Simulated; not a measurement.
Results at the PBE0-D4/def2-TZVP geometry: size of the dipole moment (ωB97M-V/def2-TZVPP) 0.84 D; HOMO–LUMO gap (ωB97M-V/def2-TZVPP) 8.74 eV; HOMO energy (B3LYP/def2-TZVPP) -6.59 eV.

Question: Which molecule gave them?
A. `[I][In]([I])[I]`
B. `CC[O][In]([CH3])[Cl]`
C. `CC[N](C)[InH][Cl]`
D. `C[CH](C)[InH2]`

Answer: D. The others give `[I][In]([I])[I]`: 0.00, 8.69, -7.58; `CC[N](C)[InH][Cl]`: 2.94, 8.80, -6.15; `CC[O][In]([CH3])[Cl]`: 2.46, 10.37, -7.36.

B3LYP here is the variant with VWN-RPA as its local correlation; programs differ in this.

Wall-clock times of runs on species here: PBE0-D4/def2-TZVP vibrational analysis (2 runs), 2 to 10 min each. They ran on 2 to 4 threads of Intel Xeon at 2.7 GHz (where recorded). Some shared hosts; development build.
